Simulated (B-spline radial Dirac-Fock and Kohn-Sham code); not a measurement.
## Two-hole binding energies of Lr⁺

System: the Lr⁺ ion, configuration 1s2 2s2 2p6 3s2 3p6 3d10 4s2 4p6 4d10 4f14 5s2 5p6 5d10 5f13 6s2 6p6 7s2 7p1 (an excited configuration).

Calculated with an atomic code on a B-spline grid, using Dirac-Fock (average of configuration) total-energy differences with a finite nucleus, the Breit interaction including its frequency dependence, and self-energy and vacuum-polarisation corrections. U is the two-hole binding energy less the two single-hole energies, the effective repulsion of the holes after relaxation. Each two-hole energy is an average over J within one jj subconfiguration.

| holes | E(a) (eV) | E(b) (eV) | E(ab) (eV) | U (eV) |
| --- | --- | --- | --- | --- |
| 1s⁻² | 152981.1 | 152981.1 | 308509.3 | 2547.0 |
| 1s⁻¹ 3p3/2⁻¹ | 152981.1 | 5895.3 | 159048.1 | 171.7 |
| 1s⁻¹ 3d5/2⁻¹ | 152981.1 | 4904.4 | 158038.1 | 152.5 |
| 2s⁻² | 30116.7 | 30116.7 | 60629.8 | 396.5 |
| 2s⁻¹ 2p1/2⁻¹ | 30116.7 | 29127.3 | 59632.5 | 388.5 |
| 2p1/2⁻² | 29127.3 | 29127.3 | 58797.4 | 542.9 |
| 2p3/2⁻² | 22382.5 | 22382.5 | 45123.1 | 358.2 |
| 2s⁻¹ 3d3/2⁻¹ | 30116.7 | 5203.3 | 35481.4 | 161.5 |
| 2p1/2⁻¹ 3d3/2⁻¹ | 29127.3 | 5203.3 | 34492.0 | 161.5 |
| 2p1/2⁻¹ 3d5/2⁻¹ | 29127.3 | 4904.4 | 34185.5 | 153.9 |
| 2p3/2⁻¹ 3d5/2⁻¹ | 22382.5 | 4904.4 | ? | ? |
| 3d3/2⁻¹ 3d5/2⁻¹ | 5203.3 | 4904.4 | 10224.4 | 116.7 |
| 5p1/2⁻¹ 5p3/2⁻¹ | 453.8 | 337.2 | 812.9 | 21.9 |
| 5p3/2⁻² | 337.2 | 337.2 | 696.0 | 21.6 |

Q: Give the missing two-hole energy and U.

A: E(ab) = 27433.8 eV and U = 146.9 eV.
